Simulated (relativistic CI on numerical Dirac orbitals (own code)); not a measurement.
## Level scheme of Lr68+

Method of calculation: Dirac-Coulomb-Breit CI, KLI orbitals optimised for each configuration, QED by a radiative potential, unscaled Slater integrals (own radial code, finite nucleus).

Configurations in the expansion (outside the closed core [Ar] 3d10): 4s²4p⁵, 4s²4p⁴4d, 4s4p⁶, 4s²4p⁴4f, 4s4p⁵4d, 4s4p⁵4f, 4s²4p³4d4f, 4s4p⁴4d², 4p⁶4d, 4p⁶4f, 4s4p⁴4f², 4p⁵4d², 4p⁴4d³, 4p⁴4d²4f. Double excitations out of closed p, d and f shells are left out; levels of such configurations are missing from the list, as are those of other unlisted configurations, and high levels can miss mixing partners.

The lowest level is 4s²4p⁵ ²P°3/2, with 100 % of that term; Hund's rules for 4s²4p⁵ give ²P° with J = 3/2, in agreement.

```
No.  Configuration  Term     J   E (eV)    %  Next component (%)  Lifetime (s)
  1         4s²4p⁵   ²P°   3/2    0.000  100                                  
  2      4p⁴(3P)4d    ⁴D   3/2  254.941   33               33 ²D      9.39e-11
  3      4p⁴(3P)4d    ⁴D   5/2  260.696   34               27 ²F      3.61e-11
  4      4p⁴(3P)4d    ⁴P   1/2  261.085   52               25 ²P      9.20e-12
  5      4p⁴(3P)4d    ²F   7/2  262.698   37               29 ²G      7.42e-03
  6      4p⁴(1S)4d    ²D   3/2  277.823   66               18 ⁴F      6.59e-11
  7      4p⁴(1D)4d    ²F   7/2  365.955   49               41 ⁴D      1.43e-07
  8      4p⁴(3P)4d    ⁴F   9/2  367.716   67               32 ²G      1.51e-07
  9      4p⁴(3P)4d    ²P   1/2  374.973   62               21 ²S      1.60e-12
 10      4p⁴(1S)4d    ²D   5/2  389.075   55               21 ⁴P      8.84e-11
 11      4p⁴(3P)4d    ²P   3/2  398.754   43               33 ²D      4.21e-13
 12      4p⁴(3P)4d    ²D   5/2  404.664   62               18 ⁴D      3.05e-13
 13         4s²4p⁵   ²P°   1/2  571.480   99                          4.18e-10
 14      4p⁴(1D)4f   ²F°   5/2  676.234   43              39 ⁴F°      8.64e-13
 15      4p⁴(3P)4f   ⁴D°   3/2  679.498   39              36 ²D°      8.49e-13
 16      4p⁴(3P)4f   ⁴F°   7/2  682.012   35              29 ²G°      7.98e-13
 17      4p⁴(3P)4f   ⁴D°   1/2  683.313   66              33 ²P°      8.49e-13
 18      4p⁴(3P)4f   ²G°   9/2  683.662   38              31 ²H°      7.31e-13
 19      4p⁴(1S)4f   ²F°   5/2  699.030   60              17 ⁴G°      7.67e-13
 20      4p⁴(1D)4f   ²G°   9/2  713.494   49              40 ⁴F°      1.30e-12
 21      4p⁴(3P)4f   ⁴G°  11/2  714.986   67              33 ²H°      1.23e-12
 22      4p⁴(3P)4f   ²D°   3/2  720.341   50              30 ²P°      1.49e-12
 23      4p⁴(3P)4f   ²F°   7/2  724.048   62              16 ⁴F°      1.52e-12
 24      4p⁴(1D)4f   ²D°   5/2  728.001   48              30 ²F°      1.50e-12
 25      4p⁴(1S)4f   ²F°   7/2  735.231   61              18 ⁴D°      1.29e-12
 26          4s4p⁶    ²S   1/2  765.465   88       5 4s²4p⁴4d ²S      1.04e-13
 27      4p⁴(3P)4d    ⁴D   1/2  818.564   80               15 ²P      3.44e-12
 28      4p⁴(3P)4d    ⁴F   3/2  826.722   36               31 ⁴D      2.78e-11
 29      4p⁴(3P)4d    ⁴F   5/2  831.715   49               38 ²F      2.68e-12
 30      4p⁴(1D)4d    ²G   7/2  833.180   59               24 ²F      5.77e-10
```

Energies count from the lowest computed level; ° marks odd parity; lifetimes are radiative, by E1, M1, E2, M2, E3 decay to levels of this space only. Percentages are summed over parent terms; the parents shown are those of the largest component, closed shells are left out there.

The mean weight of the leading LS term, summed over parents, in these 30 levels is 56 %, and that of the leading jj configuration (from the same eigenvectors) 98 %, so jj coupling describes them better and the LS labels are nominal.

At this charge energies of transitions that change n are usually good to better than 1 %, and those within a shell (Δn = 0) to a few per cent.

LS names give the leading component of a level, which can be under half, so a name can repeat, a term be missing and a line seem to break the LS rules.

Run time: the calculation behind this took 1.4 s of wall time on one thread of Arm Neoverse V2. The host was shared with other jobs.
